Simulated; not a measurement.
InMe2F (C2H6FIn). Charge 0, multiplicity 1. Geometry B3LYP-D4/def2-SVP; atoms count from 1.

```xyz
10

In    0.381   -0.226   -0.035
C    -0.396   -0.441    1.976
H    -1.355   -0.980    1.949
H    -0.559    0.548    2.429
H     0.330   -1.009    2.573
C    -0.068    0.715   -1.934
H    -0.040    1.809   -1.822
H    -1.070    0.421   -2.278
H     0.686    0.400   -2.668
F     2.092   -1.236   -0.190
```

In the def2 sets In takes a core potential; there is no spin–orbit coupling.

Estimate the Mulliken populations from the PBE0/def2-TZVP orbitals of the program.


```tsv
atom	charge (e)
In1	0.89
C2	-0.64
H3	0.15
H4	0.15
H5	0.17
C6	-0.64
H7	0.15
H8	0.15
H9	0.17
F10	-0.53
```
Mulliken values depend strongly on the basis.

And the Mayer bond orders between heavy atoms (over 0.3)?

In1–C2 0.93 (2.17 Å); In1–C6 0.93 (2.17 Å); In1–F10 0.77 (1.99 Å).
